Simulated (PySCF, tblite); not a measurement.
Isomers of C8H18N2. Calculated harmonic vibrations of the isolated species, GFN2-xTB (tblite), most abundant isotopes, no scaling. This tight-binding method is rough: wavenumbers can miss measured ones by several per cent, in bad cases by 10 to 20. One conformer each.

Electronic energies: PBE0-D3(BJ)/def2-SVP at its own geometries (PySCF, gas phase).

```
               SMILES  electronic energy, lowest = 0 (kcal/mol)
  CC[C@@H](C)N1CCCN1C                                       5.3
   CNN(C1CC1)C(C)(C)C                                      24.4
     CNN(CC(C)C)C1CC1                                      23.3
C/C(=N\N(C)C)C(C)(C)C                                       9.7
  CC(C)/C=N\NC(C)(C)C                                       0.0
 CC[C@H](C)N(NC)C1CC1                                      22.8
    C=NN(CCC)C(C)(C)C                                       9.5
```

How do GFN2-xTB zero-point energies change the relative energies?

```json
{"SMILES": "CC(C)/C=N\\NC(C)(C)C", "ZPE (kcal/mol)": "156.9", "of it from modes above 1550 cm⁻¹": "80.7", "electronic (kcal/mol)": "0.0", "with ZPE, lowest = 0 (kcal/mol)": "0.0", "lowest mode (cm⁻¹)": "38", "rings": "0"}
{"SMILES": "CC[C@@H](C)N1CCCN1C", "ZPE (kcal/mol)": "159.0", "of it from modes above 1550 cm⁻¹": "77.0", "electronic (kcal/mol)": "5.3", "with ZPE, lowest = 0 (kcal/mol)": "7.4", "lowest mode (cm⁻¹)": "43", "rings": "1"}
{"SMILES": "C=NN(CCC)C(C)(C)C", "ZPE (kcal/mol)": "157.1", "of it from modes above 1550 cm⁻¹": "80.2", "electronic (kcal/mol)": "9.5", "with ZPE, lowest = 0 (kcal/mol)": "9.6", "lowest mode (cm⁻¹)": "44", "rings": "0"}
{"SMILES": "C/C(=N\\N(C)C)C(C)(C)C", "ZPE (kcal/mol)": "156.6", "of it from modes above 1550 cm⁻¹": "80.1", "electronic (kcal/mol)": "9.7", "with ZPE, lowest = 0 (kcal/mol)": "9.4", "lowest mode (cm⁻¹)": "42", "rings": "0"}
{"SMILES": "CC[C@H](C)N(NC)C1CC1", "ZPE (kcal/mol)": "157.8", "of it from modes above 1550 cm⁻¹": "78.0", "electronic (kcal/mol)": "22.8", "with ZPE, lowest = 0 (kcal/mol)": "23.6", "lowest mode (cm⁻¹)": "50", "rings": "1"}
{"SMILES": "CNN(CC(C)C)C1CC1", "ZPE (kcal/mol)": "157.7", "of it from modes above 1550 cm⁻¹": "77.7", "electronic (kcal/mol)": "23.3", "with ZPE, lowest = 0 (kcal/mol)": "24.0", "lowest mode (cm⁻¹)": "45", "rings": "1"}
{"SMILES": "CNN(C1CC1)C(C)(C)C", "ZPE (kcal/mol)": "157.4", "of it from modes above 1550 cm⁻¹": "78.4", "electronic (kcal/mol)": "24.4", "with ZPE, lowest = 0 (kcal/mol)": "24.9", "lowest mode (cm⁻¹)": "52", "rings": "1"}
```

The zero-point energies span 2.4 kcal/mol, from `C/C(=N\N(C)C)C(C)(C)C` to `CC[C@@H](C)N1CCCN1C`. The lowest isomer stays, but the order above it changes.

And how do the electronic energies of GFN2-xTB itself compare?

`CC(C)/C=N\NC(C)(C)C` 8.3; `CC[C@@H](C)N1CCCN1C` 0.0; `C=NN(CCC)C(C)(C)C` 10.9; `C/C(=N\N(C)C)C(C)(C)C` 10.4; `CC[C@H](C)N(NC)C1CC1` 25.2; `CNN(CC(C)C)C1CC1` 25.1; `CNN(C1CC1)C(C)(C)C` 25.2 kcal/mol, lowest = 0. Against the energies above, taken from the same isomer `CC(C)/C=N\NC(C)(C)C`, the largest difference is 13.6 kcal/mol. The two levels were optimised apart and needn't hold the same conformer.

What do entropy and thermal enthalpy add at 298.15 K and 1 bar (rigid rotor, harmonic oscillator, one conformer each)?

```csv
SMILES,point group,symmetry number,S (cal/(mol K)),H − H(0) (kcal/mol),ZPE + H − H(0) − TS (kcal/mol)
CC(C)/C=N\NC(C)(C)C,C1,1,113.4,8.97,132.1
CC[C@@H](C)N1CCCN1C,C1,1,105.5,7.96,135.5
C=NN(CCC)C(C)(C)C,C1,1,110.5,8.73,132.9
C/C(=N\N(C)C)C(C)(C)C,C1,1,111.5,9.00,132.4
CC[C@H](C)N(NC)C1CC1,C1,1,108.7,8.41,133.8
CNN(CC(C)C)C1CC1,C1,1,109.6,8.41,133.4
CNN(C1CC1)C(C)(C)C,C1,1,107.2,8.39,133.9
```

Wall times with 28 atoms in the input: PBE0-D3(BJ)/def2-SVP geometry optimisation in PySCF (7 runs), 4.3 to 12 min each. They ran on one thread of various AMD EPYC and Arm Neoverse processors. The times give a sense of scale. The hosts were shared, so the times are rough.
